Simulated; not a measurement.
Cu(CNMe)H (C₂H₄CuN), relaxed as a singlet with RKS PBE0-D4/def2-SVP, starting from the GFN2-xTB geometry. Force threshold 0.02 eV/Å.

Start:

```tsv
atom	x (Å)	y (Å)	z (Å)
Cu1	1.9436	1.9074	0.0917
C2	0.6551	0.6496	0.0292
N3	-0.1704	-0.1747	-0.0085
C4	-1.1639	-1.1427	-0.0555
H5	-1.9117	-0.9349	0.7124
H6	-0.7232	-2.1256	0.1230
H7	-1.6385	-1.1302	-1.0386
H8	3.0089	2.9509	0.1463
```

(1) Estimate the energy that the relaxation releases and the steps that it takes.

(2) Does the start keep its bonding and symmetry?

(3) Predict the relaxed structure.

## Answers

(1) 0.05 eV, in 4 steps; 7 s on 4 threads of Arm Neoverse V1 on a shared host. No frequencies were taken in this run, so the end may be a saddle point.

(2) By distances, no bond broke or formed. The bond that changes most is Cu1–C2, from 1.80 to 1.86 Å (atoms count from 1). Point group C3v at the start, C3v at the end, both within 0.05 Å.

(3) 
```tsv
atom	x (Å)	y (Å)	z (Å)
Cu1	1.9772	1.9429	0.0941
C2	0.6517	0.6436	0.0297
N3	-0.1754	-0.1778	-0.0086
C4	-1.1804	-1.1589	-0.0564
H5	-1.9388	-0.9576	0.7142
H6	-0.7446	-2.1527	0.1224
H7	-1.6641	-1.1535	-1.0440
H8	3.0745	3.0139	0.1485
```
Bond lengths: 2 × C–N 1.17 to 1.41 Å; 1 × C–Cu 1.86 Å; 3 × C–H 1.10 Å; 1 × Cu–H 1.53 Å.
